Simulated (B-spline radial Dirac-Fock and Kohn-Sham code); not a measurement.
## Ionisation of each subshell: Fm⁴⁰⁺

System: Fm⁴⁰⁺ in the configuration [Kr] 4d10 4f14; nuclear rms radius 5.8852 fm (A = 257).

The run's input, task.json:

```json
{"items": [{
  "Z": 100,
  "q": 40,
  "cfg": [[1, 0, 2], [2, 0, 2], [2, 1, 6], [3, 0, 2], [3, 1, 6], [3, 2, 10], [4, 0, 2], [4, 1, 6], [4, 2, 10], [4, 3, 14]],
  "A": 257,
  "rrms": 5.8852,
  "do": ["binding"]
}]}
```

Launch: `python xray_run.py task.json out`

Calculated with a B-spline atomic structure program, using Dirac-Fock (average of configuration) total-energy differences with a finite nucleus, the Breit interaction including its frequency dependence, and self-energy and vacuum-polarisation corrections. Electron correlation is not included. Energies are counted from the vacuum level.

All terms are in eV, carry their sign (relaxation lowers the binding energy) and add up to the binding energy; ⟨r⟩ is the mean radius of the orbital in the initial state.

```tsv
subshell	−ε (Koopmans)	relaxation	Gaunt	retardation	self-energy	vacuum polarisation	binding energy	⟨r⟩ (bohr)
K	144478.8	-91.74	-713.09	69.21	-484.05	137.70	143396.8	0.012
L1	29223.9	-47.50	-91.58	7.39	-84.31	23.50	29031.4	0.049
L2	28295.2	-53.78	-152.95	13.42	-11.42	3.81	28094.3	0.040
L3	22436.5	-46.08	-92.35	23.09	-8.03	-0.62	22312.5	0.051
M1	8672.0	-20.74	-19.73	1.73	-19.99	5.63	8618.9	0.129
M2	8247.8	-22.42	-32.07	2.32	-3.35	1.03	8193.3	0.121
M3	6850.0	-18.53	-19.07	4.97	-2.32	-0.18	6814.8	0.141
M4	6198.1	-22.13	-14.84	1.61	1.01	-0.21	6163.5	0.121
M5	5930.6	-20.89	-10.79	1.74	0.35	-0.19	5900.8	0.127
N1	3312.0	-4.52	-5.61	0.55	-5.70	1.61	3298.4	0.276
N2	3114.4	-4.77	-8.76	0.67	-0.93	0.30	3100.9	0.273
N3	2719.7	-3.42	-5.01	1.40	-0.66	-0.05	2712.0	0.308
N4	2409.7	-3.85	-3.47	0.38	0.24	-0.05	2402.9	0.300
N5	2337.8	-3.45	-2.43	0.43	0.07	-0.05	2332.4	0.310
N6	1933.5	-4.39	-1.13	0.07	0.23	-0.03	1928.2	0.288
N7	1913.3	-4.15	-0.62	0.08	0.15	-0.03	1908.7	0.293
```

For the deepest level, K (1s), the Breit terms make up -0.449 % of the binding energy, QED -0.242 % and orbital relaxation -0.064 %.

Spin-orbit splittings: 2p 5781.8 eV, 3p 1378.5 eV, 3d 262.7 eV, 4p 388.9 eV, 4d 70.50 eV, 4f 19.51 eV.

Going to the tabulated ground configuration of the next ion removes an electron from N7 (4f7/2), computed at 1908.7 eV. NIST lists 1770 ± 90 eV as the ionisation energy of this species (theoretical), -138.71 eV from the computed value.
